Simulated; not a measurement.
A set of 12 reactions (carbene extrusion), with CCSD(T)/CBS values in kJ/mol:

| reaction | ΔE |
| --- | --- |
| `CN[SiH2][SiH2]N` → `[CH2]` (triplet) + `N[SiH2][SiH2]N` | 393.9 |
| `[SiH3][CH2][GaH][SH]` → `[CH2]` (triplet) + `[SiH3][GaH][SH]` | 461.1 |
| `[SiH3][CH2][SnH2][Cl]` → `[CH2]` (triplet) + `[SiH3][SnH2][Cl]` | 444.9 |
| `[CH3][GeH2][Se]C` → `C[Se][GeH3]` + `[CH2]` (triplet) | 471.9 |
| `CC[SiH2]Br` → `C[SiH2]Br` + `[CH2]` (triplet) | 424.8 |
| `C[O][W]([NH2])(=[O])=[S]` → `[CH2]` (triplet) + `[NH2][W](=[O])([OH])=[S]` | 392.7 |
| `[SiH3]SC[SiH2]Cl` → `[CH2]` (triplet) + `[SiH3]S[SiH2]Cl` | 351.7 |
| `C=CC(F)(F)Cl` → `F[C]F` + `C=CCl` | 254.5 |
| `CNB(C)C` → `CBNC` + `[CH2]` (triplet) | 473.6 |
| `CC[SiH2]F` → `C[SiH2]F` + `[CH2]` (triplet) | 423.5 |
| `O=CCC1CO1` → `O=CC1CO1` + `[CH2]` (triplet) | 440.4 |
| `N[SiH](Br)CF` → `[CH2]` (triplet) + `N[SiH](F)Br` | 216.5 |

Isolated molecules relaxed with PBE0-D4/def2-TZVP; ΔE leaves out vibrations. CBS: MP2 limit from def2 TZ/QZ plus the TZ coupled-cluster correction, frozen cores. This one scheme is used for every species. DFT in def2-TZVPP. B3LYP here is the variant with VWN-RPA as its local correlation; programs differ in this. Triplets are unrestricted, without spin–orbit coupling. def2 core potentials past Kr. For Br, Ga, Ge, Se, Sn, W outer-core shells are correlated without core-valence functions, which leaves a few kJ/mol of doubt a bond. Scalar relativity is left out up to krypton. One conformer a species, not always the lowest.

(1) Give the mean, mean absolute and largest difference (level minus CCSD(T)/CBS, kJ/mol) for: PBE-D4, r2SCAN-D4, PBE0-D4, ωB97M-V, B2PLYP, r2SCAN, PBE0, B3LYP, HF/def2-TZVPP, SCS-MP2/def2-TZVPP, SCS-MP2/def2-QZVPP, HF/CBS(def2), MP2/CBS(def2), CCSD/CBS(def2). (Estimate.)

The largest T1 diagnostic in the set is 0.022, for `[NH2][W](=[O])([OH])=[S]` (customary mark 0.02).

CCSD(T)/CBS is a level of theory with its own doubt, and the functionals carry their triple-zeta basis error, so these figures describe this set and don't rank the functionals.

Answers

(1) The calculation gave: 
```json
{"level": "PBE-D4", "mean": "5.3", "mean absolute": "8.3", "largest": "27.1"}
{"level": "r2SCAN-D4", "mean": "-20.8", "mean absolute": "23.4", "largest": "-31.1"}
{"level": "PBE0-D4", "mean": "-1.8", "mean absolute": "6.6", "largest": "17.4"}
{"level": "ωB97M-V", "mean": "2.0", "mean absolute": "2.8", "largest": "10.0"}
{"level": "B2PLYP", "mean": "-10.4", "mean absolute": "10.4", "largest": "-15.8"}
{"level": "r2SCAN", "mean": "-22.9", "mean absolute": "25.2", "largest": "-33.4"}
{"level": "PBE0", "mean": "-8.3", "mean absolute": "10.8", "largest": "-22.5"}
{"level": "B3LYP", "mean": "-18.7", "mean absolute": "18.7", "largest": "-30.7"}
{"level": "HF/def2-TZVPP", "mean": "-139.6", "mean absolute": "139.6", "largest": "-155.7"}
{"level": "SCS-MP2/def2-TZVPP", "mean": "2.7", "mean absolute": "2.8", "largest": "6.7"}
{"level": "SCS-MP2/def2-QZVPP", "mean": "9.6", "mean absolute": "9.6", "largest": "14.6"}
{"level": "HF/CBS(def2)", "mean": "-139.9", "mean absolute": "139.9", "largest": "-155.1"}
{"level": "MP2/CBS(def2)", "mean": "13.5", "mean absolute": "13.5", "largest": "21.7"}
{"level": "CCSD/CBS(def2)", "mean": "-10.7", "mean absolute": "10.7", "largest": "-12.7"}
```

Wall times of runs on species here (3 to 15 atoms): PBE-D4/def2-TZVPP single point (26 runs), 0.5 to 12 s each on 2 to 4 threads, plus one NVIDIA H100 GPU for 2 of the runs; r2SCAN-D4/def2-TZVPP single point (26 runs), 0.9 to 14 s each on 2 to 4 threads, plus one NVIDIA H100 GPU for 2 of the runs; wB97M-V/def2-TZVPP single point (26 runs), 1.6 to 26 s each on 2 to 4 threads, plus one NVIDIA H100 GPU for 2 of the runs; CCSD(T)/def2-QZVPP single point (5 runs), 5.5 to 43 s each on 2 to 4 threads, plus one NVIDIA H100 GPU for 3 of the runs; PBE0-D4/def2-TZVP relaxation (26 runs), 2.4 s to 2.2 min each on 2 to 4 threads, plus one NVIDIA H100 GPU for 3 of the runs; PBE0-D4/def2-TZVP vibrational analysis (20 runs), 1.9 s to 7.1 min each on 2 to 4 threads, plus one NVIDIA H100 GPU for 2 of the runs. They ran on various AMD EPYC, Arm Neoverse and Intel Xeon processors (where recorded). Some hosts and some GPUs were shared with other jobs. The program was a development build.
